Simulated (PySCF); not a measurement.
Ga(TeMe2)F3: computed shieldings and shifts

Ga(TeMe2)F3, C2H6F3GaTe, point group C1.

Geometry:
```tsv
atom	x (Å)	y (Å)	z (Å)
Ga1	0.457	0.810	-1.786
Te2	0.705	0.793	0.896
C3	1.090	-1.319	0.910
C4	-1.434	0.593	0.940
H5	0.552	-1.735	0.049
H6	0.746	-1.739	1.862
H7	2.172	-1.459	0.798
H8	-1.685	-0.218	0.245
H9	-1.767	0.386	1.964
H10	-1.843	1.541	0.567
F11	2.031	0.899	-2.552
F12	-0.644	2.167	-1.996
F13	-0.349	-0.771	-1.873
```

GIAO calculations in PySCF on the PBE0-D3(BJ)/def2-SVP structure: isolated species, scalar relativity only through the core potential, equivalent atoms averaged; basis pcSseg-1 (pcSseg-2 on Ga, def2-TZVP on Te).

(1) Give the isotropic shieldings (ppm) with B3LYP, PBE, PBE0.

(2) And the chemical shifts, against references computed in the same way?

(3) Which part of the shielding of Ga1 depends on the functional?

Answers

(1) 
| atoms | environment | B3LYP | PBE | PBE0 |
| --- | --- | --- | --- | --- |
| Ga1 | Ga bonded to 3 F, Te | 1594 | 1544 | 1615 |
| F11/F12/F13 | fluorine bonded to Ga | 358.5 | 336.1 | 365.9 |
| C3/C4 | carbon bonded to Te, 3 H | 169.3 | 169.3 | 175.6 |
| H5/H6/H7/H8/H9/H10 | hydrogen on a carbon bonded to Te | 29.26 | 29.07 | 29.15 |
| HOMO–LUMO gap (eV) | – | 6.06 | 4.49 | 6.51 |

(2) 
```csv
atoms,"nucleus, reference",B3LYP,PBE,PBE0
Ga1,"71Ga, [Ga(H2O)6]3+",205,203,202
F11/F12/F13,"19F, CFCl3",-186.6,-191.3,-188.6
C3/C4,"13C, TMS",10.0,10.8,8.8
H5/H6/H7/H8/H9/H10,"1H, TMS",2.12,2.13,2.12
```

(3) Diamagnetic: B3LYP 2643, PBE 2644, PBE0 2642 ppm; paramagnetic: B3LYP -1049, PBE -1100, PBE0 -1028 ppm. The diamagnetic part, set mainly by inner electrons, hardly moves; the paramagnetic part goes with low-lying magnetically allowed excitations and carries the spread.

Te is described by an effective core potential, so it has no shielding of its own here; spin–orbit effects on the atoms bonded to it, which can be large, are absent, and the values of these neighbours are rough. Relativistic effects, spin–orbit coupling among them, are left out; they matter for Ga and for the light atoms bonded to it. The averaged H atoms aren't alike in the static structure (σ from 28 to 30 ppm); the average presumes fast exchange among these sites. Unscaled 19F shifts against computed CFCl3 carry errors that often reach 10 to 50 ppm.

Cost: 3 timed runs behind this (inputs of 13 atoms) took 1.7 to 2.5 min of wall time each, on one thread of Intel Xeon at 2.5 GHz. The hosts were shared with other jobs, which can slow a run.
